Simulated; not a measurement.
Reactions of C₂H₇NOSi (`CC(=O)[SiH2]N`).

Isolated molecules relaxed with PBE0-D4/def2-TZVP; ΔE leaves out vibrations. CCSD(T)/CBS is the MP2 limit (def2-TZVPP, def2-QZVPP) plus CCSD(T) − MP2 in def2-TZVPP, frozen cores. This one scheme is used for every species. DFT in def2-TZVPP. def2 core potentials past Kr. For I, Sb, Se outer-core shells are correlated without core-valence functions, which leaves a few kJ/mol of doubt a bond. Scalar relativity is left out up to krypton. One conformer a species, not always the lowest.

| reaction | r2SCAN-D4 (kcal/mol) | CCSD(T)/CBS(def2) (kcal/mol) |
| --- | --- | --- |
| `CC(=O)[SiH2]N` + `O=CO` → `N[SiH2]OC=O` + acetaldehyde | -26.7 | -27.8 |
| `CC(=O)[SiH2]N` + H₂Se → `N[SiH2][SeH]` + acetaldehyde | -20.7 | -20.8 |
| `CC(=O)[SiH2]N` + HI → `CC(=O)I` + `N[SiH3]` | -5.6 | -2.8 |
| `CC(=O)[SiH2]N` + `C[SiH2]O` → `C[SiH2]OC(C)=O` + `N[SiH3]` | -12.0 | -9.7 |
| `CC(=O)[SiH2]N` + `FCSS` → `CSSCF` + `N[SiH2]C=O` | 7.2 | 6.6 |
| `CC(=O)[SiH2]N` + H₂ → `N[SiH2]C=O` + CH₄ | -7.4 | -8.3 |
| `CC(=O)[SiH2]N` + `O=C[SiH](O)S` → `N[SiH2][SiH](O)S` + `CC(=O)C=O` | -4.3 | -3.5 |
| `CC(=O)[SiH2]N` + NH₃ → `N[SiH2]N` + acetaldehyde | -17.9 | -18.3 |
| `CC(=O)[SiH2]N` + `[OH][Al]([Cl])[Cl]` → `C[O][Al]([Cl])[Cl]` + `N[SiH2]C=O` | 22.6 | 22.3 |
| `CC(=O)[SiH2]N` + `C[CH](C)[SbH2]` → `N[SiH2][SbH2]` + `CC(=O)C(C)C` | -15.7 | -14.5 |

Largest T1 diagnostic: 0.016, for `O=CO`.

Wall times of runs on species here (2 to 16 atoms): PBE0-D4/def2-TZVPP single point (26 runs), 0.05 to 4.1 s each on 2 to 4 threads, plus one NVIDIA H100 GPU for 2 of the runs; PBE0-D4/def2-TZVP vibrational analysis (19 runs), 0.15 s to 2.5 min each on 2 to 4 threads. They ran on various AMD EPYC, Arm Neoverse and Intel Xeon processors (where recorded). Some hosts and some GPUs were shared, and the program was a development build.
